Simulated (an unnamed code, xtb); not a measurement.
One start relaxed at several levels (xtb for GFN2-xTB, else the unnamed code in def2-SVP; the unnamed code runs restricted): Si(Me)(OMe)3, start shape: square planar, trans C/O, O/O.

```xyz
20

C      2.6280     0.2168    -0.9189
O      1.6068    -0.7227    -0.7248
Si     0.0632    -0.4426    -0.2991
C      0.1640    -1.8477     0.9906
O     -1.4792    -0.1628     0.1264
C     -2.0743    -0.3500     1.3800
O     -0.0225     0.7526    -1.3961
C     -0.7218     1.9618    -1.2971
H      2.3429     0.9400    -1.6871
H      2.8422     0.7537     0.0100
H      3.5185    -0.3290    -1.2403
H     -0.7243    -2.4742     0.9670
H      0.2564    -1.4570     2.0001
H      1.0191    -2.4951     0.8136
H     -1.9549    -1.3828     1.7123
H     -3.1359    -0.1183     1.2802
H     -1.6254     0.3146     2.1227
H     -1.7817     1.7786    -1.1277
H     -0.5896     2.4997    -2.2362
H     -0.3315     2.5646    -0.4756
```
Charge 0, spin multiplicity 1.

Bonds are judged by distance (1.2 times the sum of covalent radii, 1.32 for bridging hydrogen, 1.5 where pieces are held stiffly; atoms across a flat four-ring of two O, N, S or halogen bridges, and doubly bridged s-block atoms, are not joined).

```json
[
 {"level": "GFN2-xTB", "first stationary point": "minimum", "lowering from it (kcal/mol)": "0.0", "final structure": "same bonds, four-coordinate with largest angles of 116° and 116°", "point group": "Cs", "C–O bonds (Å)": "1.398 to 1.405", "C–Si bonds (Å)": "1.896", "O–Si bonds (Å)": "1.626 to 1.640", "lowest mode (cm⁻¹)": "36", "rough cost (core-s, shared machine)": "-"},
 {"level": "PBE", "first stationary point": "minimum", "lowering from it (kcal/mol)": "0.0", "final structure": "same bonds, tetrahedral", "point group": "C1", "C–O bonds (Å)": "1.412 to 1.418", "C–Si bonds (Å)": "1.868", "O–Si bonds (Å)": "1.672 to 1.678", "lowest mode (cm⁻¹)": "34", "rough cost (core-s, shared machine)": "1000"},
 {"level": "B3LYP (VWN5)", "first stationary point": "minimum", "lowering from it (kcal/mol)": "0.0", "final structure": "same bonds, tetrahedral", "point group": "Cs", "C–O bonds (Å)": "?", "C–Si bonds (Å)": "?", "O–Si bonds (Å)": "?", "lowest mode (cm⁻¹)": "23", "rough cost (core-s, shared machine)": "2000"}
]
```

Task: Estimate the withheld B3LYP (VWN5) entries.

Result: 
- B3LYP (VWN5), C–O bonds (Å): 1.407 to 1.412
- B3LYP (VWN5), C–Si bonds (Å): 1.864
- B3LYP (VWN5), O–Si bonds (Å): 1.658 to 1.665

GFN2-xTB: Another start of this set ends 2.21 kcal/mol lower at this level (tetrahedral; that end against this one: sorted bond angles differing by up to 10°; C–O–Si–C torsions 66° against 56/180°; C3).
PBE: Another start of this set ends 1.12 kcal/mol lower at this level (tetrahedral; that end against this one: another conformation, C–O–Si–C torsions 53/85/171° against 52/59/178°; C1).
B3LYP (VWN5): Another start of this set ends 1.38 kcal/mol lower at this level (tetrahedral; that end against this one: another conformation, C–O–Si–C torsions 55/87/169° against 54/55/180°; C1).
